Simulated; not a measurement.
A set of 12 reactions (ligand exchange), with CCSD(T)/CBS values in kJ/mol:

| reaction | ΔE |
| --- | --- |
| `C[Se][Ga]([Cl])[Cl]` + `[AsH3]` → `C[Se][AsH2]` + `[Cl][GaH][Cl]` | 71.8 |
| `NC[SiH2][SiH3]` + NH₃ → `NC[SiH2]N` + SiH₄ | -49.6 |
| `C[Se][Ga]([Cl])[Cl]` + CH₃NH₂ → `C[NH][Ga]([Cl])[Cl]` + `C[SeH]` | 59.3 |
| `[GaH2][Te][GeH3]` + `[OH][GeH3]` → `[GaH2][O][GeH3]` + `[GeH3][TeH]` | 50.5 |
| `O=C[SiH]([SiH3])S` + HCl → `O=C[SiH]([SiH3])Cl` + H₂S | -32.4 |
| `C#C[Si](F)(F)[GaH2]` + `CN[SiH3]` → `C[N]([SiH3])[GaH2]` + `C#C[SiH](F)F` | -68.7 |
| `N=C[SiH2][GeH2][F]` + HBr → `[F][GeH2][Br]` + `N=C[SiH3]` | -68.9 |
| `CC(C)[NH][Ti]([OH])([OH])[OH]` + HCl → `[OH][Ti]([OH])([OH])[Cl]` + `CC(C)N` | -79.0 |
| `S[SiH2][CH2][GeH3]` + `OCO` → `OCO[SiH2]S` + `[CH3][GeH3]` | -89.1 |
| `[F][Zn][N]([SiH3])[SiH3]` + `CC(C)(C)O` → `CC(C)(C)[O][Zn][F]` + `[SiH3]N[SiH3]` | 5.6 |
| `[SiH3][SiH2][CH2][InH2]` + `BN[SiH2]Cl` → `BN([SiH2][SiH3])[SiH2]Cl` + `[CH3][InH2]` | -18.5 |
| `[OH][Sc]([Cl])[O][SiH3]` + CH₃OH → `C[O][Sc]([OH])[Cl]` + `O[SiH3]` | 18.2 |

Program: an electronic-structure code. Geometries: PBE0-D4/def2-TZVP. ΔE: electronic, gas phase. CCSD(T)/CBS is the MP2 limit (def2-TZVPP, def2-QZVPP) plus CCSD(T) − MP2 in def2-TZVPP, frozen cores. This one scheme is used for every species. Functionals use def2-TZVPP. B3LYP here is the variant with VWN-RPA as its local correlation; programs differ in this. def2 core potentials past Kr. For As, Br, Ga, Ge, In, Sc, Se, Te, Ti outer-core shells are correlated without core-valence functions, which leaves a few kJ/mol of doubt a bond. Scalar relativity is left out up to krypton. One conformer a species, not always the lowest.

(1) Give the mean, mean absolute and largest difference (level minus CCSD(T)/CBS, kJ/mol) for: r2SCAN-D4, PBE0-D4, B3LYP-D4, ωB97X-V, B2PLYP, PBE, r2SCAN, PBE0, SCS-MP2/def2-TZVPP, CCSD(T)/def2-TZVPP, MP2/def2-QZVPP, SCS-MP2/def2-QZVPP, MP2/CBS(def2), CCSD/CBS(def2). (Estimate.)

The largest T1 diagnostic in the set is 0.024, for `[OH][Ti]([OH])([OH])[Cl]` (customary mark 0.02).

CCSD(T)/CBS is a level of theory with its own doubt, and the functionals carry their triple-zeta basis error, so these figures describe this set and don't rank the functionals.

## Answers

(1) The calculation gave: 
```csv
level,mean,mean absolute,largest
r2SCAN-D4,-0.8,4.6,-13.3
PBE0-D4,3.7,7.0,20.2
B3LYP-D4,-2.0,5.2,12.8
ωB97X-V,-3.1,5.0,11.5
B2PLYP,-4.9,5.8,-13.9
PBE,3.1,9.2,24.8
r2SCAN,-1.3,4.7,-16.5
PBE0,2.2,7.1,22.5
SCS-MP2/def2-TZVPP,-5.5,5.8,-10.9
CCSD(T)/def2-TZVPP,-1.5,2.3,-8.3
MP2/def2-QZVPP,-2.5,3.4,-9.5
SCS-MP2/def2-QZVPP,-5.1,5.2,-10.6
MP2/CBS(def2),-1.5,3.4,-8.5
CCSD/CBS(def2),-1.2,1.9,-3.7
```

Wall-clock times of runs on species here (2 to 19 atoms): PBE0-D4/def2-TZVPP single point (46 runs), 0.2 to 8 s each on 2 to 4 threads, plus one NVIDIA H100 GPU for 3 of the runs; wB97X-V/def2-TZVPP single point (46 runs), 0.45 to 16 s each on 2 to 4 threads, plus one NVIDIA H100 GPU for 3 of the runs; MP2/def2-QZVPP single point (34 runs), 4.3 to 50 s each on 2 to 4 threads, plus one NVIDIA H100 GPU for 2 of the runs; PBE0-D4/def2-TZVP vibrational analysis (39 runs), 1.5 s to 4.9 min each on 2 to 4 threads, plus one NVIDIA H100 GPU for one of the runs. They ran on various AMD EPYC, Arm Neoverse and Intel Xeon processors (where recorded). Some hosts and some GPUs were shared, and the program was a development build.
